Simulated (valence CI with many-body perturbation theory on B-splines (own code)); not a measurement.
**E1 transitions of Np³⁺**

Computed by relativistic CI+MBPT: four valence electrons over a frozen Dirac-Fock core [Rn], radial functions for each j: 8 s, 8 p, 9 d, 9 f, 6 g, 3 h, 2 i, with the one-electron correlation potential Σ1, the two-electron term Σ2, the three-electron term Σ3, Breit, model QED; the open f shell's mean field enters the energy denominators; selected CI, second order for the rest, scaled by the run's own slope (own B-spline code, finite nucleus).

Against measured spectra of neutral and singly charged lanthanides and actinides this method errs by a few hundred cm⁻¹ within a configuration and by up to about 5,000 between configurations. No measured levels were compared; by estimate terms of the open shell hold to a few per cent of their energy, and close levels can change places. Core correlation moves these levels by up to 39000 cm⁻¹, and in measured spectra 5 to 20 % of such shifts remained as error; rates that hang on mixing are uncertain with them. Among the levels kept, up to 440 cm⁻¹ of a level comes from second order outside the variational space, and about a tenth of that is noise between levels of different J, which matters for small intervals.

Lines 1 to 36 of 36 in falling wavelength, among levels below 36802 cm⁻¹, chosen from the strongest by gf and those to the six lowest levels. Wavelengths and rates use the calculated energies, so an error of 2000 cm⁻¹ moves a line at 22340 Å by 45 % and its rate by three times that or more. Electric multipoles are in the length gauge, E1 and E2 with the static RPA response of the core. Weak lines are less certain than strong ones. Lines between different terms over intervals too small for the method are left out, as are lines whose strength nearly cancels. Where a level lies close to another of its J and parity, the split of strength between their lines is uncertain. The highest levels of a list are the least certain.

Names give the largest LS component (configuration and term), which can be under half, so a name can repeat, a term be missing and a line seem to break the LS rules; names also repeat where a configuration has a term twice. Letters in brackets count levels of one name in rising energy.

| λ vac (Å) | Upper | Lower | A (s⁻¹) | S (a.u.) with core polarisation | S without |
| --- | --- | --- | --- | --- | --- |
| 22340 | 5f³6d ⁵L°_6 | 5f⁴ ³H_6 [c] | 2.46e+01 | 1.76e-03 | 4.42e-03 |
| 21720 | 5f³6d ⁵K°_5 | 5f⁴ ³H_5 | 7.86e-01 | 4.38e-05 | 1.09e-04 |
| 19280 | 5f³6d ⁵K°_5 | 5f⁴ ³H_6 [c] | 1.14e+00 | 4.45e-05 | 8.87e-05 |
| 16230 | 5f³6d ⁵L°_6 | 5f⁴ ³G_5 [a] | 1.00e+00 | 2.76e-05 | 3.74e-05 |
| 15230 | 5f³6d ⁵K°_5 | 5f⁴ ⁵D_4 | 4.18e+00 | 8.02e-05 | 3.66e-04 |
| 14550 | 5f³6d ⁵K°_5 | 5f⁴ ³G_5 [a] | 6.83e+01 | 1.14e-03 | 2.78e-03 |
| 12350 | 5f³6d ⁵L°_6 | 5f⁴ ³I_7 | 1.84e+00 | 2.23e-05 | 4.56e-05 |
| 12090 | 5f³6d ⁵L°_6 | 5f⁴ ³H_6 [b] | 1.26e+00 | 1.43e-05 | 2.29e-05 |
| 10910 | 5f³6d ⁵K°_5 | 5f⁴ ³G_4 [c] | 8.36e+00 | 5.90e-05 | 1.72e-04 |
| 9815 | 5f³6d ⁵L°_6 | 5f⁴ ³H_6 [a] | 3.12e+01 | 1.89e-04 | 3.85e-04 |
| 9428 | 5f³6d ⁵K°_5 | 5f⁴ ³G_4 [b] | 7.69e+01 | 3.50e-04 | 5.15e-04 |
| 9176 | 5f³6d ⁵K°_5 | 5f⁴ ³H_6 [a] | 1.29e+01 | 5.43e-05 | 1.04e-04 |
| 8982 | 5f³6d ⁵L°_6 | 5f⁴ ³K_7 | 3.03e+01 | 1.41e-04 | 4.52e-04 |
| 7948 | 5f³6d ⁵L°_6 | 5f⁴ ³I_5 [a] | 3.26e+02 | 1.05e-03 | 2.90e-03 |
| 7928 | 5f³6d ⁵L°_6 | 5f⁴ ⁵G_6 | 2.14e+02 | 6.85e-04 | 1.56e-03 |
| 7659 | 5f³6d ⁵L°_6 | 5f⁴ ⁵G_5 | 1.26e+02 | 3.62e-04 | 7.78e-04 |
| 7523 | 5f³6d ⁵K°_5 | 5f⁴ ³I_5 [a] | 1.06e+01 | 2.44e-05 | 1.33e-04 |
| 7505 | 5f³6d ⁵K°_5 | 5f⁴ ⁵G_6 | 7.94e-01 | 1.82e-06 | 1.65e-06 |
| 7398 | 5f³6d ⁵K°_5 | 5f⁴ ³F_4 [a] | 3.56e+02 | 7.83e-04 | 1.87e-03 |
| 7263 | 5f³6d ⁵K°_5 | 5f⁴ ⁵G_5 | 6.78e+02 | 1.41e-03 | 3.03e-03 |
| 6369 | 5f³6d ⁵L°_6 | 5f⁴ ⁵F_5 [b] | 2.23e+02 | 3.70e-04 | 7.74e-04 |
| 6094 | 5f³6d ⁵K°_5 | 5f⁴ ⁵F_5 [b] | 1.48e+03 | 1.82e-03 | 3.91e-03 |
| 5757 | 5f³6d ⁵K°_5 | 5f⁴ ⁵G_4 | 5.13e+03 | 5.31e-03 | 1.12e-02 |
| 5382 | 5f³6d ⁵L°_6 | 5f⁴ ³L_7 | 1.40e+03 | 1.40e-03 | 3.95e-03 |
| 5078 | 5f³6d ⁵L°_6 | 5f⁴ ⁵F_5 [a] | 1.80e+03 | 1.52e-03 | 3.54e-03 |
| 5000 | 5f³6d ⁵L°_6 | 5f⁴ ³K_6 [a] | 2.54e+03 | 2.04e-03 | 4.87e-03 |
| 4995 | 5f³6d ⁵K°_5 | 5f⁴ ⁵F_4 | 1.01e+04 | 6.81e-03 | 1.45e-02 |
| 4902 | 5f³6d ⁵K°_5 | 5f⁴ ⁵F_5 [a] | 3.25e+03 | 2.08e-03 | 4.50e-03 |
| 4828 | 5f³6d ⁵K°_5 | 5f⁴ ³K_6 [a] | 1.29e+04 | 7.88e-03 | 1.77e-02 |
| 3984 | 5f³6d ⁵K°_5 | 5f⁴ ³G_4 [a] | 1.22e+05 | 4.18e-02 | 9.09e-02 |
| 3942 | 5f³6d ⁵L°_6 | 5f⁴ ⁵I_7 | 1.37e+03 | 5.37e-04 | 1.45e-03 |
| 3540 | 5f³6d ⁵L°_6 | 5f⁴ ⁵I_6 | 2.49e+03 | 7.08e-04 | 1.73e-03 |
| 3453 | 5f³6d ⁵K°_5 | 5f⁴ ⁵I_6 | 8.30e+03 | 1.85e-03 | 4.62e-03 |
| 3149 | 5f³6d ⁵L°_6 | 5f⁴ ⁵I_5 | 7.31e+02 | 1.46e-04 | 1.57e-04 |
| 3080 | 5f³6d ⁵K°_5 | 5f⁴ ⁵I_5 | 9.07e+04 | 1.44e-02 | 2.63e-02 |
| 2739 | 5f³6d ⁵K°_5 | 5f⁴ ⁵I_4 | 5.88e+06 | 6.56e-01 | 1.37e+00 |

Cost: the calculation behind this needed 13 min (wall time) on one thread of Intel Xeon at 2.3 GHz. The host was shared with other jobs, which can slow a run.
